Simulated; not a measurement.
Gas-phase electronic energies from the program, PBE0-D4/def2-TZVP geometries. CCSD(T)/CBS is the MP2 limit (def2-TZVPP, def2-QZVPP) plus CCSD(T) − MP2 in def2-TZVPP, frozen cores. This one scheme is used for every species. DFT in def2-TZVPP. For Br outer-core shells are correlated without core-valence functions, which leaves a few kJ/mol of doubt a bond. Scalar relativity is left out up to krypton. Each species was taken in one conformer, which may not be the lowest.

`FCO[SiH2]Br` + `C=N` → `C=N[SiH2]Br` + `OCF`  (ligand exchange at the Si–O bond)

| level | ΔE (kcal/mol) |
| --- | --- |
| PBE0 | 11.6 |
| HF/def2-TZVPP | 14.0 |

Task: What does CCSD(T)/CBS give? (An estimate is asked.)

Result: the program gave: +13.3 kcal/mol. The listed levels differ from it by -1.7, 0.7 kcal/mol.

Largest T1 diagnostic among the species: 0.012.

CCSD(T)/CBS has its own doubt, a few kJ/mol and more with outer-core shells, so smaller differences from it don't rank the levels.

Wall times of runs on species here: CCSD(T)/def2-TZVPP single point (4 runs), 2.5 to 58 s each. They ran on 2 to 4 threads of Arm Neoverse V2 or Intel Xeon 6975P-C (where recorded). Some shared hosts; development build.
